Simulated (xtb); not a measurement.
Species: C₂H₆Si, SMILES `CC=[SiH2]` (charge 0, multiplicity 1).

Q: Give a relaxed geometry from GFN2-xTB (xtb).

A: Several could match; the one computed here: the end point of this relaxation (other conformers can exist; outside a Z-matrix the atoms follow the SMILES, hydrogens last).
Z-matrix (Å, degrees):
```
C
H 1 1.0830
C 1 1.5043 2 114.24
H 3 1.0872 1 111.53 2 -179.66
H 3 1.0922 4 108.14 1 122.13
H 3 1.0924 4 108.16 5 115.76
Si 1 1.7525 2 119.85 3 179.88
H 7 1.4555 1 123.06 2 0.17
H 7 1.4569 8 112.73 1 -179.94
```
